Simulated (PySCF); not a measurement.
An unknown is described by computed data only.

Elements present: C, H and O. Monoisotopic mass: 116.0473 u.

* UV, first state: lowest singlet excitation: 7.12 eV (174 nm, f = 0.000) [TDDFT PBE0/def2-SVPD]
* Triplet: lowest triplet excitation (Tamm–Dancoff): 6.60 eV [TDA PBE0/def2-SVPD]
* Couplings: largest of the computed one-bond spin–spin couplings (means over like bonds): 13C–1H +157.9, 13C–1H +157.4, 13C–1H +156.0, 13C–1H +134.1 (×3), 13C–1H +132.1, 13C–1H +129.7, 13C–13C +39.3, 13C–13C +37.7 Hz [B3LYP/pcJ-1, spin–dipole term left out]
* Rotational structure: rotational constants A, B, C: 3.806, 1.609, 1.273 GHz [PBE0-D3(BJ)/def2-SVP]
* 13C NMR: chemical shifts (computed TMS as zero) by class: 157.4 (1 C), 68.1 (1 C), 62.6 (1 C), 28.9 (1 C), 11.5 (1 C) ppm [GIAO HF/pcSseg-1]
* Polarisability: 67.9 au [PBE0/def2-SVPD]
* XPS: C1s 291.0, C1s 291.3, C1s 293.0, C1s 293.2, C1s 296.0, O1s 537.8, O1s 539.7, O1s 539.9 eV [ΔSCF SCAN, pcX-2 on the ionised atom, pcseg-1 elsewhere, spin-free X2C]
* Dipole: 5.52 D [PBE0/def2-SVPD]
* Valence photoelectron: vertical ionisation energy: 10.82 eV [ΔSCF PBE0/def2-SVPD]

The electronic properties come from PySCF, for the isolated species, density fitting. Levels stand in brackets. The structure is a single PBE0-D3(BJ)/def2-SVP conformer in the gas phase; no vibrational or solvent corrections. NMR classes are plain means over equivalent atoms (diastereotopic ones count apart unless rotation or inversion swaps them), as if these changed places fast.

Question: Which formula fits the mass and the elements?

Answer: C5H8O3 (calculated 116.0473). No other formula that holds each of these elements comes within 0.0003 u with a fitting electron parity and a possible valence count.

Question: Give a SMILES that accounts for the data.

Answer: Numbering: `[CH3:1][CH2:2][C@@H:3]1[CH2:4][O:5][C:6](=[O:7])[O:8]1`. Its formula, C5H8O3, gives 2 degrees of unsaturation: 1 ring and 1 π bond in the structure found. 5 carbons fall into 5 classes; from least to most shielded: carbonate carbon [C6] (157.4 ppm), ring sp3 carbon bound to oxygen [C3] (68.1 ppm), ring sp3 carbon bound to oxygen [C4] (62.6 ppm), chain CH2 carbon [C2] (28.9 ppm), methyl carbon [C1] (11.5 ppm). The couplings run between: +157.9 Hz, sp3 carbon bound to oxygen [C4] and its hydrogen; +157.4 Hz, sp3 carbon bound to oxygen [C3] and its hydrogen; +156.0 Hz, sp3 carbon bound to oxygen [C4] and its hydrogen; +134.1 Hz, methyl carbon [C1] and its hydrogen (with 2 like pairs); +132.1 Hz, chain CH2 carbon [C2] and its hydrogen; +129.7 Hz, chain CH2 carbon [C2] and its hydrogen; +39.3 Hz, chain CH2 carbon [C2] and sp3 carbon bound to oxygen [C3]; +37.7 Hz, methyl carbon [C1] and chain CH2 carbon [C2]. The core levels belong to: C1s 291.0 eV, methyl carbon [C1]; C1s 291.3 eV, chain CH2 carbon [C2]; C1s 293.0 eV, sp3 carbon bound to oxygen [C3]; C1s 293.2 eV, sp3 carbon bound to oxygen [C4]; C1s 296.0 eV, carbonate carbon [C6]; O1s 537.8 eV, carbonate carbonyl oxygen [O7]; O1s 539.7 eV, oxygen singly bound to a carbonyl carbon [O8]; O1s 539.9 eV, oxygen singly bound to a carbonyl carbon [O5]. The first electron is taken from the HOMO, whose largest Löwdin shares are 0.69 on the carbonate carbonyl oxygen, 0.10 on the carbonate carbon, 0.09 on an oxygen singly bound to a carbonyl carbon and 0.06 on an oxygen singly bound to a carbonyl carbon. The optimised geometry has point group C1 and is an asymmetric top. Structure: 4-ethyl-1,3-dioxolan-2-one (`CC[C@@H]1COC(=O)O1`). The assignments are read from this structure; whether some other isomer fits the data as well wasn't checked. The mirror image fits equally.

Conformer computed: `[CH3:1][CH2:2][C@@H:3]1[CH2:4][O:5][C:6](=[O:7])[O:8]1`: C1–C2–C3–C4 173°.

Time and hardware: 5 timed runs behind this (inputs of 16 atoms) took 9.9 s to 5.3 min of wall time each (median 91 s), on one thread (processor not recorded). For example: HF/pcSseg-1 NMR shielding, 9.9 s; B3LYP/pcJ-1 indirect spin-spin coupling, 73 s; PBE0-D3(BJ)/def2-SVP geometry optimisation, 2 min; TDDFT PBE0/def2-SVPD, 5.3 min. Each time covers all that its run computed.
